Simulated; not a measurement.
Program: an electronic-structure code.

Input:

```yaml
crystal:
  periodic: [false, false, false]
  atoms:
    - { symbol: Cl, position_ang: [-1.918927, -1.124189, 0.460251] }
    - { symbol: Si, position_ang: [-0.596589, -0.076554, -0.75877] }
    - { symbol: Sb, position_ang: [1.560123, 0.659258, 0.477381] }
    - { symbol: H, position_ang: [-0.237301, -0.952643, -1.891313] }
    - { symbol: H, position_ang: [-1.30152, 1.116777, -1.266996] }
    - { symbol: H, position_ang: [0.697893, 1.25304, 1.814661] }
    - { symbol: H, position_ang: [1.796321, -0.875689, 1.164787] }
magnetization:
  spin_polarized: true
  initial_magnetization: 1
basis:
  gaussian: { orbitals: def2-SVP }
hamiltonian:
  xc: hf
md:
  timestep: 0.5
  n_steps: 25
  ensemble: nvt_langevin
  temperature: 100.0
  initial_velocities: maxwell_boltzmann
  seed: 993733
  friction: 0.05
scf:
  lower_state_search: "off"
```

Launched with:

```bash
$ dft run input.yaml --threads 1 --pin off --max-ram 2048MiB --backend cpu --events-out ev --progress --plain --runs-dir out
```

Q: What does the program answer?

A: The input was rejected before any iteration.

```
Error: a molecule whose nuclei and cores have a total charge of 58 cannot have a net charge of 0 together with 1 unpaired electrons
```

Timing: the run behind this (7 atoms in its input) lasted 0.03 s of wall time on one thread of Arm Neoverse V1. The host was shared with other jobs. The program was a development build.
